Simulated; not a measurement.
Consider the ligand exchange at a B–N bond: `B[NH][AlH2]` + `C=CCN` → `BNCC=C` + `[NH2][AlH2]`.

Computed with an electronic-structure code on PBE0-D4/def2-TZVP structures; ΔE is electronic, products minus reactants. CBS: MP2 limit from def2 TZ/QZ plus the TZ coupled-cluster correction, frozen cores. This one scheme is used for every species. DFT in def2-TZVPP. HSE06 is defined as in plane-wave codes. One conformer a species, not always the lowest.

CCSD(T)/CBS gives -8.7 kcal/mol.

**Question.** Another level gave -9.0 kcal/mol. Which?
A. HSE06-D4/def2-TZVPP
B. RPA@PBE/def2-TZVPP
C. HF/def2-TZVPP
D. LDA (SPW92)/def2-TZVPP

**Answer.** A. HSE06-D4 -9.0, RPA@PBE/def2-TZVPP -7.8, HF/def2-TZVPP -6.6, LDA (SPW92) -11.6 kcal/mol.

Largest T1 diagnostic among the species: 0.012.

In def2-TZVPP, CCSD(T) changes the Hartree–Fock value by −1.8 kcal/mol (the triples alone add −0.3 kcal/mol) and MP2 changes it by −2.1 kcal/mol. From PBE to PBE0 (25 % exact exchange), in def2-TZVPP and without D4, ΔE moves by +0.8 kcal/mol.

CCSD(T)/CBS has its own doubt, a few kJ/mol and more with outer-core shells, so smaller differences from it don't rank the levels.

Wall-clock times of runs on species here (6 to 13 atoms): PBE0-D4/def2-TZVPP single point (4 runs), 1.5 to 2.7 s each; PBE0-D4/def2-TZVP vibrational analysis (4 runs), 46 s to 2.8 min each. They ran on 2 to 4 threads of Arm Neoverse V1 or Arm Neoverse V2 (where recorded). Some hosts were shared, so the times are rough. The program was a development build.
